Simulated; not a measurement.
Consider the substitution at a C–Se bond: `C[Se][SnH3]` + `[NH2][Zn][OH]` → `C[O][Zn][NH2]` + `[SeH][SnH3]`.

Gas-phase electronic energies from the program, PBE0-D4/def2-TZVP geometries. CCSD(T)/CBS adds triple-zeta CCSD(T) − MP2 to the extrapolated MP2 energy (def2 sets, frozen cores). DFT in def2-TZVPP. def2 core potentials past Kr. For Se, Sn outer-core shells are correlated without core-valence functions, which leaves a few kJ/mol of doubt a bond. Scalar relativity is left out up to krypton. Each species was taken in one conformer, which may not be the lowest.

Task: Is it downhill or uphill in electronic energy at CCSD(T)/CBS, and by how much? (Best estimate.)

Result: Computed: Uphill: ΔE = +60.2 kJ/mol.

Task: What do these levels give: LDA (SPW92), r2SCAN-D4, BHLYP-D4, revPBE, RPA@PBE/def2-TZVPP, SCS-MP2/def2-TZVPP? (Best estimate.)

Result: the program gave: LDA (SPW92) 49.4, r2SCAN-D4 52.8, BHLYP-D4 49.2, revPBE 52.4, RPA@PBE/def2-TZVPP 51.7, SCS-MP2/def2-TZVPP 59.3 kJ/mol.

Largest T1 diagnostic among the species: 0.017.

The D4 term adds +4.3 kJ/mol with B3LYP and +2.2 kJ/mol with PBE0; it sums over pairs of atoms, weighted by their polarisabilities, and B3LYP, whose exchange is more repulsive, gets the larger term. Leaving LDA and LC-ωPBE aside and taking each functional with its dispersion term where it has one, the values, not all of them listed here, spread over 9.1 kJ/mol, from CAM-B3LYP-D4 to revPBE-D4. LDA lies −3.2 kJ/mol from PBE without D4. At CCSD(T), def2-SVP lies −39.2 kJ/mol from the extrapolated value and def2-TZVPP −3.8 kJ/mol.

B3LYP here is the variant with VWN-RPA as its local correlation; programs differ in this.

Wall-clock times of runs on species here (6 to 9 atoms): revPBE-D4/def2-TZVPP single point (4 runs), 0.65 to 1.8 s each on 2 to 4 threads; LC-wPBE/def2-TZVPP single point (3 runs), 0.8 to 2.4 s each on 4 threads; r2SCAN-D4/def2-TZVPP single point (4 runs), 1.2 to 4.5 s each on 2 to 4 threads; CCSD(T)/def2-TZVPP single point (2 runs), 14 s to 2.1 min each on 2 to 4 threads. They ran on AMD EPYC 9R45 or Arm Neoverse V1 (where recorded). Some hosts were shared with other jobs. The program was a development build.
